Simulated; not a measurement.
Reactions of C2H7BClN (`CCB(N)Cl`).

Program: an electronic-structure code. Geometries: PBE0-D4/def2-TZVP. ΔE: electronic, gas phase. CBS: MP2 limit from def2 TZ/QZ plus the TZ coupled-cluster correction, frozen cores. This one scheme is used for every species, atoms too. For atomizations the MP2-based limit and the directly extrapolated one differ by several kJ/mol either way, and by 10 to 25 for some Ge, Se and Sn compounds, so smaller differences from it don't rank the levels. No spin–orbit coupling; open shells (•) take unrestricted orbitals. Spin–orbit coupling would lower the free atoms: a little for B, C, Cl. For Br outer-core shells are correlated without core-valence functions, so the limit isn't a true one: a few kJ/mol of doubt a bond, and 10 to 20 or more in all where bonds break to atoms. Scalar relativity is left out up to krypton. Each species was taken in one conformer, which may not be the lowest. Close contacts that the SMILES don't draw, and that count in the energies: Br···B 2.32 Å in `BCBr`.

Q: Order these by ΔE at CCSD(T)/CBS, lowest first. (Best estimate.)
A. `CCB(N)Cl` → B• + 2 C• + Cl• + 7 H• + N•
B. `CCB(N)Cl` + H–F → `NB(F)Cl` + `CC`
C. `CCB(N)Cl` + `BCBr` → `CCB(N)Br` + `BCCl`
D. `CCB(N)Cl` + CH₄ → `CCB(C)N` + HCl
E. `CCB(N)Cl` + H₂ → `NBCl` + `CC`
F. `CCB(N)Cl` → `CNB(C)Cl`
G. `CCB(N)Cl` → `[CH2]` (triplet) + `CB(N)Cl`
H. `CCB(N)Cl` + `O[Si@H]1O[C@H]1F` → `C[C@]1(F)O[Si@H]1O` + `CB(N)Cl`

A: B (-29.3 kcal/mol), H (-9.4 kcal/mol), E (-5.0 kcal/mol), F (+5.2 kcal/mol), C (+8.2 kcal/mol), D (+23.6 kcal/mol), G (+101.8 kcal/mol), A (+1112.5 kcal/mol).

Largest T1 diagnostic: 0.014, for `O[Si@H]1O[C@H]1F`.

Wall times of runs on species here (2 to 15 atoms): PBE0-D4/def2-TZVP relaxation (17 runs), 0.15 to 73 s each; PBE0-D4/def2-TZVP vibrational analysis (17 runs), 0.15 s to 5.4 min each. They ran on 2 to 4 threads of various AMD EPYC and Arm Neoverse processors (where recorded). Some hosts were shared, so the times are rough. The program was a development build.
